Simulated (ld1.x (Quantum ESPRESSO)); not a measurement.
# PBEsol PAW dataset for K, scalar-relativistic all-electron reference.

| Quantity | Value |
| --- | --- |
| Element | K |
| Generator | ld1.x (Quantum ESPRESSO) 7.5 |
| Type | PAW |
| Functional | PBEsol |
| Relativity | scalar-relativistic |
| Frozen core | [Ne] |
| Valence charge | 9 |
| Reference configuration | 3s2 3p6 3d0 4s0.5 4p0 (charge +0.5) |
| Partial waves | 3s (bound): rcut 1.85, rcutus 2.00 bohr; 4s (bound): rcut 1.85, rcutus 2.00 bohr; 3p (bound): rcut 2.25, rcutus 3.05 bohr; 4p (bound, empty): rcut 2.25, rcutus 3.05 bohr; 3d (bound, empty): rcut 3.65, rcutus 4.50 bohr; 3d channel at 3.25 Ry: rcut 3.65, rcutus 4.50 bohr |
| Local potential | all-electron potential smoothed inside 3.75 bohr (lloc = -1) |
| Core correction | a·sin(br)/r model core, default radius (ld1.x builds one for every PAW set, though the input has nlcc=.false.) |
| Augmentation charge | PSQ, radius 1.30 bohr |

All-electron outer shells of the reference configuration (PBEsol, scalar-relativistic, ld1.x):

```tsv
shell	level (eV)	outermost node (bohr)	outermost maximum (bohr)
2p	-282.73	–	0.26
3s	-38.08	0.48	1.07
3p	-21.59	0.45	1.15
4s	-4.20	1.58	3.88
4p	-2.34	1.85	5.17
3d	-1.48	–	2.38
```

Question: Does this generation succeed?

Answer: No. ld1.x (Quantum ESPRESSO) 7.5 stopped with "new_paw_hamiltonian: negative rho": the spherical valence density built from the smooth waves and the augmentation charge turned negative at some radius.

Time and hardware: the run behind this lasted 0.15 s of wall time on one thread (processor not recorded).
